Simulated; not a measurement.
# Reading a saddle point

A first-order saddle point of CH6ClMgN, singlet, PBE0-D4/def2-TZVP, with one imaginary mode of 924i cm⁻¹:

```
10
angstrom
Mg -0.8546 -0.2545 -1.4393
H 1.0696 -0.3714 -1.7520
Cl -2.5495 -0.9459 -2.6413
H 0.9125 0.1317 -0.9626
N 0.0205 0.6341 0.1018
C 0.2856 -0.0512 1.3563
H 0.0166 1.6368 0.2447
H 0.5139 -1.1066 1.1594
H 1.1506 0.3638 1.8851
H -0.5652 -0.0367 2.0479
```

Computed with an electronic-structure code (basis: def2-TZVPP and def2-QZVPP); correlated methods freeze the cores. The outer core shell of Li, Na, Mg and K is correlated. The def2 sets are not built for correlating such inner shells, so the correlated values are less sure here. Extrapolation: Hartree–Fock as exp(−7.88 √X), correlation as X^−2.97.

(1) Which contacts change along the imaginary mode, and what lies on either side? (A judgement: the text doesn't fix the answer.)

(2) Which side is lower, and how far does the saddle lie above each? (To be estimated.)

The T1 diagnostic stays at or below 0.010.

## Answers

(1) The calculation gives: The step is CH₅N ([CH3][NH2]) + MgHCl ([MgH][Cl]) → CH₄ClMgN ([CH3][NH][Mg][Cl]) + H₂, with the molecules in contact on both sides. Shortening one way: Mg1–N5, H2–H4; lengthening the same way: Mg1–H2, H4–N5.
```csv
pair,one side (Å),saddle (Å),other side (Å)
Mg1–N5,2.17,1.98,1.88
H2–H4,3.34,0.95,0.75
Mg1–H2,1.71,1.95,2.27
H4–N5,1.01,1.48,2.87
```

(2) By the calculation: The side with Mg1–H2, H4–N5 short is lower by 68.8 kJ/mol; the saddle lies 123.4 kJ/mol above it and 54.6 kJ/mol above the other (CCSD(T) at an estimated basis limit (MP2 extrapolated from triple and quadruple zeta, plus CCSD(T) − MP2 in triple zeta); electronic energies).

Labels in which every atom is bracketed show which atoms are joined, not bond orders.

For scale, one of the runs: CCSD(T)/def2-TZVPP, 220 basis functions, launched by `dft run in.yaml --threads 4 --pin off --events-out ev --progress --plain --max-ram 9574MiB`. The run took 61 s on 4 CPU threads of a Oxide Virtual Turin-like (shared host), with 3.7 GiB of host memory at its peak.
